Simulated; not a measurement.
Ionisation ladder of radium, from Ra22+ to Ra43+. Each ion is in the ground configuration listed by NIST, and IE = E(next ion) - E(this ion). Method: scalar-relativistic Kohn-Sham, r2SCAN, spin-polarised, spherical densities, finite nucleus; open shells are filled with parallel spins first (spin-orbit coupling, left out, can overturn this in heavy ions); meta-GGA in the generalised Kohn-Sham scheme; Fermi nuclear charge, rms radius 5.7211 fm; computed with a radial shooting solver on a logarithmic mesh with Libxc functionals.

[
 {"species": "Ra22+", "configuration": "[Kr] 4d10 4f14 5s2 5p4", "IE, Delta-SCF (eV)": "621.34", "<r> HOMO (bohr)": "0.747", "IE, NIST (eV)": "630", "kind": "theory", "error (eV)": "-8.7"},
 {"species": "Ra23+", "configuration": "[Kr] 4d10 4f14 5s2 5p3", "IE, Delta-SCF (eV)": "659.97", "<r> HOMO (bohr)": "0.741", "IE, NIST (eV)": "660", "kind": "theory", "error (eV)": "0.0"},
 {"species": "Ra24+", "configuration": "[Kr] 4d10 4f14 5s2 5p2", "IE, Delta-SCF (eV)": "688.82", "<r> HOMO (bohr)": "0.735", "IE, NIST (eV)": "740", "kind": "theory", "error (eV)": "-51.2"},
 {"species": "Ra25+", "configuration": "[Kr] 4d10 4f14 5s2 5p1", "IE, Delta-SCF (eV)": "717.15", "<r> HOMO (bohr)": "0.729", "IE, NIST (eV)": "770", "kind": "theory", "error (eV)": "-52.9"},
 {"species": "Ra26+", "configuration": "[Kr] 4d10 4f14 5s2", "IE, Delta-SCF (eV)": "846.57", "<r> HOMO (bohr)": "0.669", "IE, NIST (eV)": "860", "kind": "theory", "error (eV)": "-13.4"},
 {"species": "Ra27+", "configuration": "[Kr] 4d10 4f14 5s1", "IE, Delta-SCF (eV)": "881.94", "<r> HOMO (bohr)": "0.665", "IE, NIST (eV)": "900", "kind": "theory", "error (eV)": "-18.1"},
 {"species": "Ra28+", "configuration": "[Kr] 4d10 4f14", "IE, Delta-SCF (eV)": "1028.0", "<r> HOMO (bohr)": "0.369", "IE, NIST (eV)": "970", "kind": "theory", "error (eV)": "+58.0"},
 {"species": "Ra29+", "configuration": "[Kr] 4d10 4f13", "IE, Delta-SCF (eV)": "1084.6", "<r> HOMO (bohr)": "0.365", "IE, NIST (eV)": "1040", "kind": "theory", "error (eV)": "+44.6"},
 {"species": "Ra30+", "configuration": "[Kr] 4d10 4f12", "IE, Delta-SCF (eV)": "1142.2", "<r> HOMO (bohr)": "0.360", "IE, NIST (eV)": "1110", "kind": "theory", "error (eV)": "+32.2"},
 {"species": "Ra31+", "configuration": "[Kr] 4d10 4f11", "IE, Delta-SCF (eV)": "1200.7", "<r> HOMO (bohr)": "0.356", "IE, NIST (eV)": "1180", "kind": "theory", "error (eV)": "+20.7"},
 {"species": "Ra32+", "configuration": "[Kr] 4d10 4f10", "IE, Delta-SCF (eV)": "1260.2", "<r> HOMO (bohr)": "0.352", "IE, NIST (eV)": "1250", "kind": "theory", "error (eV)": "+10.2"},
 {"species": "Ra33+", "configuration": "[Kr] 4d10 4f9", "IE, Delta-SCF (eV)": "1320.5", "<r> HOMO (bohr)": "0.348", "IE, NIST (eV)": "1320", "kind": "theory", "error (eV)": "+0.5"},
 {"species": "Ra34+", "configuration": "[Kr] 4d10 4f8", "IE, Delta-SCF (eV)": "1381.7", "<r> HOMO (bohr)": "0.345", "IE, NIST (eV)": "1390", "kind": "theory", "error (eV)": "-8.3"},
 {"species": "Ra35+", "configuration": "[Kr] 4d10 4f7", "IE, Delta-SCF (eV)": "1464.9", "<r> HOMO (bohr)": "0.339", "IE, NIST (eV)": "1460", "kind": "theory", "error (eV)": "+4.9"},
 {"species": "Ra36+", "configuration": "[Kr] 4d10 4f6", "IE, Delta-SCF (eV)": "1529.3", "<r> HOMO (bohr)": "0.336", "IE, NIST (eV)": "1530", "kind": "theory", "error (eV)": "-0.7"},
 {"species": "Ra37+", "configuration": "[Kr] 4d10 4f5", "IE, Delta-SCF (eV)": "1594.6", "<r> HOMO (bohr)": "0.332", "IE, NIST (eV)": "1610", "kind": "theory", "error (eV)": "-15.4"},
 {"species": "Ra38+", "configuration": "[Kr] 4d10 4f4", "IE, Delta-SCF (eV)": "1660.9", "<r> HOMO (bohr)": "0.329", "IE, NIST (eV)": "1680", "kind": "theory", "error (eV)": "-19.1"},
 {"species": "Ra39+", "configuration": "[Kr] 4d10 4f3", "IE, Delta-SCF (eV)": "1728.0", "<r> HOMO (bohr)": "0.326", "IE, NIST (eV)": "1750", "kind": "theory", "error (eV)": "-22.0"},
 {"species": "Ra40+", "configuration": "[Kr] 4d10 4f2", "IE, Delta-SCF (eV)": "1795.9", "<r> HOMO (bohr)": "0.323", "IE, NIST (eV)": "1820", "kind": "theory", "error (eV)": "-24.1"},
 {"species": "Ra41+", "configuration": "[Kr] 4d10 4f1", "IE, Delta-SCF (eV)": "1864.6", "<r> HOMO (bohr)": "0.320", "IE, NIST (eV)": "1880", "kind": "theory", "error (eV)": "-15.4"},
 {"species": "Ra42+", "configuration": "[Kr] 4d10", "IE, Delta-SCF (eV)": "2229.5", "<r> HOMO (bohr)": "0.341", "IE, NIST (eV)": "2208", "kind": "theory", "error (eV)": "+21.5"},
 {"species": "Ra43+", "configuration": "[Kr] 4d9", "IE, Delta-SCF (eV)": "2294.2", "<r> HOMO (bohr)": "0.339", "IE, NIST (eV)": "2271", "kind": "theory", "error (eV)": "+23.2"}
]

Reference values: NIST Atomic Spectra Database (exp. = measured, semi-emp. = semi-empirical, theory = theoretical value adopted there). The ionisation energy per charge of the ion left behind rises most, in proportion, at Ra42+ ([Kr] 4d10), from 44.395 to 51.849 eV. Open shells are spherical and high-spin; term and fine-structure splittings are not resolved. Spin-orbit splitting is averaged out at the scalar-relativistic level.

Time and hardware: 23 timed runs behind this needed 0.18 to 0.3 s of wall time each (median 0.22 s), on one thread (processor not recorded).
